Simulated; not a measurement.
`O[SiH2]C[SiH2]F` → `C[SiH2]O` + `F[SiH]`  (silylene formation by 1,1-elimination)

Isolated molecules relaxed with PBE0-D4/def2-TZVP; ΔE leaves out vibrations. CCSD(T)/CBS is the MP2 limit (def2-TZVPP, def2-QZVPP) plus CCSD(T) − MP2 in def2-TZVPP, frozen cores. This one scheme is used for every species. DFT in def2-TZVPP. Each species was taken in one conformer, which may not be the lowest.

```
          species  PBE energy (Eh)
`O[SiH2]C[SiH2]F`       -796.06159
       `C[SiH2]O`       -406.24600
         `F[SiH]`       -389.73953
```

(1) Work out ΔE.

Largest T1 diagnostic among the species: 0.015.

Results:

(1) ΔE = (-406.24600) + (-389.73953) − (-796.06159) = 0.07606 Eh = +2.07 eV. CCSD(T)/CBS gives +2.23 eV.

The D4 term adds +0.15 eV with B3LYP and +0.08 eV with PBE0; it sums over pairs of atoms, weighted by their polarisabilities, and B3LYP, whose exchange is more repulsive, gets the larger term. In def2-TZVPP, CCSD(T) changes the Hartree–Fock value by +0.08 eV (the triples alone add +0.03 eV) and MP2 changes it by +0.27 eV.

B3LYP here is the variant with VWN-RPA as its local correlation; programs differ in this.

Wall-clock times of runs on species here (3 to 12 atoms): PBE0-D4/def2-TZVPP single point (3 runs), 0.4 to 3.5 s each on 2 to 4 threads; PBE0-D4/def2-TZVP vibrational analysis (2 runs), 3.7 s to 2.1 min each on 2 threads. The processor was Arm Neoverse V1 (where recorded). Some hosts were shared, and the program was a development build.
